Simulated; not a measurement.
Reaction (formal exchange of groups at a B–F bond): `FBF` + `C=[C](Cl)[AlH][F]` → `F[BH][AlH][F]` + `C=C(F)Cl`

Calculated with an electronic-structure code (gas phase, PBE0-D4/def2-TZVP geometries, no zero-point term in ΔE). CBS: MP2 limit from def2 TZ/QZ plus the TZ coupled-cluster correction, frozen cores. This one scheme is used for every species. DFT in def2-TZVPP. Each species was taken in one conformer, which may not be the lowest.

| species | r2SCANh energy (Eh) |
| --- | --- |
| `FBF` | -225.23823 |
| `C=[C](Cl)[AlH][F]` | -880.47850 |
| `F[BH][AlH][F]` | -468.21970 |
| `C=C(F)Cl` | -637.38512 |

Work out ΔE.

ΔE = (-468.21970) + (-637.38512) − (-225.23823) − (-880.47850) = 0.11191 Eh = +293.8 kJ/mol. CCSD(T)/CBS gives +301.9 kJ/mol.

Largest T1 diagnostic among the species: 0.014.

From PBE to PBE0 (25 % exact exchange), in def2-TZVPP and without D4, ΔE moves by +9.8 kJ/mol. The D4 term adds +5.0 kJ/mol with B3LYP and +2.7 kJ/mol with PBE0; it sums over pairs of atoms, weighted by their polarisabilities, and B3LYP, whose exchange is more repulsive, gets the larger term.

B3LYP here is the variant with VWN-RPA as its local correlation; programs differ in this.

Wall times of runs on species here (4 to 8 atoms): PBE0-D4/def2-TZVPP single point (4 runs), 0.6 to 4.6 s each; PBE0-D4/def2-TZVP vibrational analysis (4 runs), 14 s to 3.4 min each. They ran on 2 threads of Arm Neoverse V1 or Arm Neoverse V2 (where recorded). Some hosts were shared, so the times are rough. The program was a development build.
